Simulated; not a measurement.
The numbers below are computed, except where a source is named.
Valence configurations of Rf III (all share [Rn]). Code: a radial shooting solver on a logarithmic mesh with Libxc functionals. Model: Dirac Kohn-Sham, LDA (Slater exchange, Perdew-Wang correlation), spin-unpolarised, spherical densities, point nucleus; open shells fill j = l - 1/2 first. Energies are relative to 5f14 7s2; eigenvalues in eV.

valence           E (eV)  e(5f5/2)  e(5f7/2)  e(6d3/2)  e(7p1/2)  e(7s1/2)
5f14 7s2           0.000   -37.694   -34.691         -         -   -20.678
5f14 7s1 7p1       5.708   -38.798   -35.794         -   -15.569   -21.315
5f13 6d1 7s2      17.119   -43.029   -39.912   -20.947         -   -21.472
5f14 7p2          11.495   -39.875   -36.867         -   -16.086         -
5f13 7s1 7p2      29.279   -47.344   -44.216         -   -17.234   -23.532
5f13 7s2 7p1      23.024   -46.306   -43.180         -   -16.746   -22.959
5f14 6d2           3.385   -33.779   -30.789   -16.855         -         -
5f12 7s2 7p2      52.984   -55.117   -51.866         -   -18.329   -25.084
5f13.5 6d0.5 7s2   8.100   -40.354   -37.295   -20.182         -   -21.088
5f14 6d1 7s1       1.497   -35.677   -32.681   -18.098         -   -19.800

NIST lists [Rn] 5f14 7s2 as the ground configuration; this level of theory agrees among the configurations tried. The energies are those of spherical spin-averaged densities, not of single terms.

Time and hardware: 10 timed runs behind this took 0.2 to 0.22 s of wall time each (median 0.21 s), on one thread of AMD EPYC 7R43. The hosts were shared, so the times are rough.
